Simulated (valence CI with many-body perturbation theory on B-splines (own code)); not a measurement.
**E1 line list for Cf XVIII**

Calculated by configuration interaction combined with many-body perturbation theory (CI+MBPT): three valence electrons over a frozen Dirac-Fock core [Xe] 4f14 5d10, a basis of 7 s, 7 p, 7 d, 7 f, 4 g, 2 h functions for each j, with the one-electron correlation potential Σ1, the two-electron term Σ2, the three-electron term Σ3, Breit, model QED; selected CI, second order for the rest, scaled by the run's own slope (own B-spline code, finite nucleus).

No measured spectrum was set against this ion. As an estimate, terms of the open shell hold to a few per cent of their energy, and close levels can change places; configurations with another count of f electrons can be misplaced by thousands of cm⁻¹.

Lines 1 to 50 of 580 in falling wavelength, among levels below 805980 cm⁻¹, chosen from the strongest by gf and those to the six lowest levels. Wavelengths and rates use the calculated energies, so an error of 5000 cm⁻¹ moves a line at 542.2 Å by 2.7 % and its rate by three times that or more. Electric multipoles are in the length gauge, E1 and E2 with the static RPA response of the core. Weak lines are less certain than strong ones. Lines between different terms over intervals too small for the method are left out, as are lines whose strength nearly cancels. Where a level lies close to another of its J and parity, the split of strength between their lines is uncertain. The highest levels of a list are the least certain.

Levels are named by their leading jj configuration (3d3/2^4 stands for four electrons in 3d with j = 3/2), which in mixed levels can hold well under half, so a name can repeat and another be missing. Letters in brackets count levels of one name in rising energy.

| λ vac (Å) | Upper | Lower | A (s⁻¹) | S (a.u.) with core polarisation | S without |
| --- | --- | --- | --- | --- | --- |
| 542.2 | (5f5/2^2 6s) J=9/2 | (5f7/2 6s^2) J=7/2 | 1.04e+07 | 8.18e-03 | 1.22e-02 |
| 494.2 | (5f5/2 5f7/2 6s) J=9/2 [a] | (5f7/2 6s^2) J=7/2 | 1.03e+08 | 6.16e-02 | 9.18e-02 |
| 482.6 | (5f5/2^2 6p1/2) J=9/2 | (5f5/2 5f7/2 6s) J=9/2 [b] | 2.57e+08 | 1.42e-01 | 2.10e-01 |
| 481.7 | (5f5/2^2 6s) J=3/2 | (5f5/2 6s^2) J=5/2 | 1.33e+08 | 2.93e-02 | 4.39e-02 |
| 477.3 | (5f5/2 6s 6p1/2) J=7/2 | (5f7/2 6s^2) J=7/2 | 8.90e+07 | 3.82e-02 | 5.68e-02 |
| 473.9 | (5f5/2 5f7/2 6s) J=9/2 [b] | (5f7/2 6s^2) J=7/2 | 2.29e+07 | 1.20e-02 | 1.79e-02 |
| 473.0 | (5f5/2^2 5f7/2) J=11/2 [b] | (5f5/2 5f7/2 6s) J=11/2 [b] | 2.73e+08 | 1.71e-01 | 2.53e-01 |
| 472.9 | (5f5/2 5f7/2 6s) J=7/2 [b] | (5f7/2 6s^2) J=7/2 | 3.05e+07 | 1.28e-02 | 1.91e-02 |
| 469.7 | (5f5/2^3) J=9/2 | (5f5/2^2 6s) J=9/2 | 4.44e+07 | 2.27e-02 | 3.35e-02 |
| 469.4 | (5f5/2^2 6s) J=1/2 | (6s^2 6p1/2) J=1/2 | 4.20e+08 | 4.29e-02 | 6.48e-02 |
| 461.7 | (5f5/2 6s 6p1/2) J=5/2 [a] | (5f5/2 6s^2) J=5/2 | 5.05e+08 | 1.47e-01 | 2.19e-01 |
| 461.4 | (5f7/2^2 6p3/2) J=11/2 [b] | (5f7/2 6s 6p3/2) J=9/2 [b] | 4.22e+08 | 2.45e-01 | 3.60e-01 |
| 460.8 | (5f7/2^2 6p3/2) J=9/2 [b] | (5f7/2 6s 6p3/2) J=9/2 [b] | 6.17e+08 | 2.98e-01 | 4.41e-01 |
| 458.7 | (5f5/2 6s 6p1/2) J=5/2 [b] | (5f7/2 6s^2) J=7/2 | 1.57e+08 | 4.50e-02 | 6.73e-02 |
| 458.5 | (5f7/2^2 6p1/2) J=13/2 [a] | (5f7/2^2 6s) J=11/2 | 2.05e+08 | 1.36e-01 | 2.00e-01 |
| 457.0 | (5f5/2^3) J=9/2 | (5f5/2^2 6s) J=7/2 | 7.97e+07 | 3.76e-02 | 5.52e-02 |
| 454.5 | (5f5/2 6p1/2 6p3/2) J=9/2 | (5f5/2 6s 6p3/2) J=7/2 [b] | 1.29e+09 | 5.96e-01 | 9.01e-01 |
| 454.1 | (5f5/2^2 6p1/2) J=7/2 | (5f5/2 5f7/2 6s) J=9/2 [b] | 3.61e+08 | 1.34e-01 | 1.98e-01 |
| 453.4 | (5f7/2 6s 6p1/2) J=7/2 [a] | (5f7/2 6s^2) J=7/2 | 4.90e+08 | 1.80e-01 | 2.69e-01 |
| 450.4 | (5f7/2^2 6p3/2) J=9/2 [b] | (5f7/2 6s 6p3/2) J=7/2 [b] | 3.15e+08 | 1.42e-01 | 2.10e-01 |
| 450.0 | (5f5/2 5f7/2 6s) J=7/2 [a] | (5f5/2 6s^2) J=5/2 | 2.39e+08 | 8.60e-02 | 1.28e-01 |
| 449.7 | (5f7/2 6p1/2 6p3/2) J=9/2 | (5f7/2 6s 6p3/2) J=9/2 [b] | 3.75e+08 | 1.68e-01 | 2.56e-01 |
| 448.8 | (5f5/2 6p1/2 6p3/2) J=7/2 [a] | (5f7/2 6s 6p3/2) J=5/2 [a] | 5.07e+08 | 1.81e-01 | 2.71e-01 |
| 446.8 | (5f5/2^3) J=3/2 | (5f5/2^2 6s) J=3/2 | 1.60e+08 | 2.82e-02 | 4.16e-02 |
| 444.6 | (5f7/2 6p1/2 6p3/2) J=3/2 | (5f7/2 6s 6p3/2) J=5/2 [b] | 8.32e+08 | 1.44e-01 | 2.19e-01 |
| 444.0 | (5f7/2^2 6p1/2) J=11/2 | (5f7/2^2 6s) J=11/2 | 3.31e+08 | 1.72e-01 | 2.53e-01 |
| 443.8 | (6s 6p1/2 6p3/2) J=5/2 [a] | (6s^2 6p3/2) J=3/2 | 1.06e+09 | 2.75e-01 | 4.17e-01 |
| 442.5 | (5f5/2^2 5f7/2) J=11/2 [b] | (5f5/2 5f7/2 6s) J=9/2 [b] | 6.26e+08 | 3.21e-01 | 4.72e-01 |
| 441.2 | (5f7/2^2 6s) J=9/2 | (5f7/2 6s^2) J=7/2 | 3.61e+08 | 1.53e-01 | 2.28e-01 |
| 439.7 | (5f7/2 6p1/2 6p3/2) J=9/2 | (5f7/2 6s 6p3/2) J=7/2 [b] | 3.78e+08 | 1.58e-01 | 2.34e-01 |
| 439.3 | (5f7/2^2 6p3/2) J=9/2 [a] | (5f5/2 6s 6p3/2) J=7/2 [b] | 3.29e+08 | 1.38e-01 | 2.14e-01 |
| 434.7 | (5f7/2 6p1/2 6p3/2) J=5/2 [b] | (5f7/2 6s 6p3/2) J=5/2 [b] | 1.02e+09 | 2.48e-01 | 3.67e-01 |
| 433.8 | (5f5/2 6s 6p1/2) J=7/2 | (5f5/2 6s^2) J=5/2 | 2.01e+09 | 6.47e-01 | 9.62e-01 |
| 432.9 | (5f7/2^3) J=9/2 | (5f7/2^2 6s) J=7/2 | 5.44e+08 | 2.18e-01 | 3.21e-01 |
| 432.8 | (5f5/2 5f7/2^2) J=13/2 [b] | (5f5/2 5f7/2 6s) J=13/2 | 7.13e+08 | 3.99e-01 | 5.88e-01 |
| 431.4 | (5f5/2 6p1/2 6p3/2) J=7/2 [b] | (5f5/2 6s 6p3/2) J=7/2 [b] | 4.65e+08 | 1.47e-01 | 2.29e-01 |
| 430.9 | (5f7/2^2 6p1/2) J=13/2 [a] | (5f5/2 5f7/2 6s) J=11/2 [b] | 1.96e+09 | 1.08e+00 | 1.59e+00 |
| 430.3 | (5f5/2 5f7/2 6s) J=5/2 [a] | (5f5/2 6s^2) J=5/2 | 7.66e+08 | 1.81e-01 | 2.69e-01 |
| 430.1 | (5f5/2 5f7/2 6s) J=7/2 [b] | (5f5/2 6s^2) J=5/2 | 2.26e+08 | 7.10e-02 | 1.06e-01 |
| 428.9 | (5f7/2^2 6p3/2) J=7/2 [b] | (5f7/2 6s 6p3/2) J=7/2 [b] | 6.33e+08 | 1.97e-01 | 3.03e-01 |
| 427.8 | (5f5/2^3) J=5/2 | (5f5/2^2 6s) J=3/2 | 1.07e+09 | 2.48e-01 | 3.65e-01 |
| 427.8 | (5f5/2^2 6p1/2) J=9/2 | (5f5/2^2 6s) J=9/2 | 2.30e+09 | 8.89e-01 | 1.31e+00 |
| 427.7 | (5f5/2 5f7/2 6p1/2) J=11/2 [a] | (5f7/2^2 6s) J=13/2 | 6.58e+08 | 3.05e-01 | 4.51e-01 |
| 427.6 | (5f5/2 5f7/2 6p1/2) J=9/2 [a] | (5f5/2 5f7/2 6s) J=7/2 [b] | 5.93e+08 | 2.29e-01 | 3.37e-01 |
| 427.6 | (5f7/2^3) J=5/2 | (5f7/2^2 6s) J=3/2 | 7.20e+08 | 1.67e-01 | 2.45e-01 |
| 426.2 | (5f7/2 6p1/2 6p3/2) J=11/2 | (5f7/2 6s 6p3/2) J=9/2 [b] | 1.26e+09 | 5.77e-01 | 9.00e-01 |
| 426.2 | (5f5/2^2 5f7/2) J=11/2 [b] | (5f5/2 5f7/2 6s) J=9/2 [a] | 3.90e+08 | 1.79e-01 | 2.63e-01 |
| 426.1 | (5f5/2 5f7/2 6p3/2) J=9/2 [d] | (5f7/2 6s 6p3/2) J=7/2 [b] | 8.72e+08 | 3.33e-01 | 5.03e-01 |
| 425.9 | (5f5/2 5f7/2 6p1/2) J=11/2 [a] | (5f5/2 5f7/2 6s) J=9/2 [b] | 1.15e+09 | 5.26e-01 | 7.73e-01 |
| 425.6 | (5f5/2 6s 6p1/2) J=3/2 | (5f5/2 6s^2) J=5/2 | 2.16e+09 | 3.29e-01 | 4.91e-01 |

Cost: the run behind this took 95 s of wall time on one thread of Intel Xeon at 2.3 GHz. The host was shared with other jobs, which can slow a run.
